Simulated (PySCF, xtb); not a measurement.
CH10FNSi3, SMILES C[SiH2][Si@@H](N)[SiH2]F.

GFN2-xTB in xtb at its own geometry gives an orbital gap of 3.87 eV and a dipole moment of 1.69 D.

The structure is a stationary point at PBE-D3(BJ)/def2-SVP. The structure was generated by enumeration; whether it is a known compound was not checked. The values are those of a single conformer.

Problem. What does HF/def2-TZVP (PySCF) give? (Estimate from the structure and the level; the computed values follow.)

Solution. gap 12.30 eV (levels -10.24 and 2.06 eV), dipole 1.99 D.
